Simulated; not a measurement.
Results of a calculation; reference values are marked as such.
All-electron atom: Mc in [Rn] 5f14 6d10 7s2 7p3 (a chosen configuration; the ground configuration is not known).

Level of theory: scalar-relativistic Kohn-Sham, SCAN, spin-unpolarised, spherical densities, finite nucleus; meta-GGA in the generalised Kohn-Sham scheme; Fermi nuclear charge, rms radius 6.1 fm (estimated from 0.836 A^(1/3) + 0.57 fm) (a radial shooting solver on a logarithmic mesh with Libxc functionals).

Energy parts (hartree):
| part | energy |
|---|---|
| total | -50434.1677 |
| kinetic | 68449.4398 |
| electron-nucleus | -135919.3246 |
| Hartree | 17754.8743 |
| exchange-correlation | -719.1573 |

Orbitals (lengths in bohr, moments of r in powers of bohr; r(90%) holds 90 % of the orbital's charge):
orbital  occ.  eigenvalue (hartree)   <1/r>      <r^4>  r(90%)
1s          2             -7608.870   201.3  5.219e-08  0.0179
2s          2             -1572.309   47.52  6.214e-06  0.0621
2p          6             -1156.770   32.57  8.051e-06  0.0662
3s          2             -425.1238   16.77  0.0002229   0.151
3p          6             -314.5130   12.77  0.0003484   0.170
3d         10             -251.0159   11.41  0.0002852   0.162
4s          2             -123.6561   7.294   0.004145   0.312
4p          6             -87.88852   5.830   0.006992   0.357
4d         10             -63.66037   5.192   0.008562   0.377
4f         14             -41.73188   4.816   0.007665   0.368
5s          2             -33.12026   3.453    0.05899   0.604
5p          6             -21.19109   2.796     0.1097   0.706
5d         10             -12.24682   2.397     0.1842   0.806
6s          2              -6.45452   1.596     0.9643    1.21
5f         14              -4.13573   1.975     0.4005   0.979
6p          6              -3.16585   1.220      2.422    1.53
6d         10              -0.80846  0.8795      9.993    2.17
7s          2              -0.68156  0.6186      36.47    3.02
7p          3              -0.16501  0.3881      238.4    4.84

The highest occupied level is 7p at -4.490 eV. The density falls to 0.001 e/bohr^3 at r = 4.90 bohr.

The calculation behind this took 0.2 s (wall time) on one thread (processor not recorded).
